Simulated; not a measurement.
`[Cl][GeH2][NH][SiH](Cl)Cl` + `C=C[SiH2]S` → `C=C[SiH2]S[SiH](Cl)Cl` + `[NH2][GeH2][Cl]`  (ligand exchange at the Si–N bond)

Computed with an electronic-structure code on PBE0-D4/def2-TZVP structures; ΔE is electronic, products minus reactants. CCSD(T)/CBS is the MP2 limit (def2-TZVPP, def2-QZVPP) plus CCSD(T) − MP2 in def2-TZVPP, frozen cores. Functionals use def2-TZVPP. B3LYP here is the variant with VWN-RPA as its local correlation; programs differ in this. For Ge outer-core shells are correlated without core-valence functions, which leaves a few kJ/mol of doubt a bond. Scalar relativity is left out up to krypton. Each species was taken in one conformer, which may not be the lowest.

CCSD(T)/CBS gives +0.03 eV.

**Question.** Another level gave +0.02 eV. Which?
A. PBE/def2-TZVPP
B. B3LYP/def2-TZVPP
C. ωB97X-V/def2-TZVPP
D. PBE-D4/def2-TZVPP

**Answer.** C. ωB97X-V 0.02, PBE -0.06, PBE-D4 -0.12, B3LYP 0.09 eV.

Largest T1 diagnostic among the species: 0.011.

From PBE to PBE0 (25 % exact exchange), in def2-TZVPP and without D4, ΔE moves by +0.04 eV. In def2-TZVPP, CCSD(T) changes the Hartree–Fock value by −0.16 eV (the triples alone add −0.04 eV) and MP2 changes it by −0.22 eV.

CCSD(T)/CBS has its own doubt, a few kJ/mol and more with outer-core shells, so smaller differences from it don't rank the levels.

Wall times of runs on species here (7 to 13 atoms): PBE-D4/def2-TZVPP single point (4 runs), 2 to 3.9 s each on 2 threads, plus one NVIDIA H100 GPU for 2 of the runs; PBE0-D4/def2-TZVP vibrational analysis (2 runs), 70 s to 3.6 min each on 2 threads. They ran on AMD EPYC 7R13 or Arm Neoverse V1 (where recorded). Some hosts and some GPUs were shared, so the times are rough. The program was a development build.
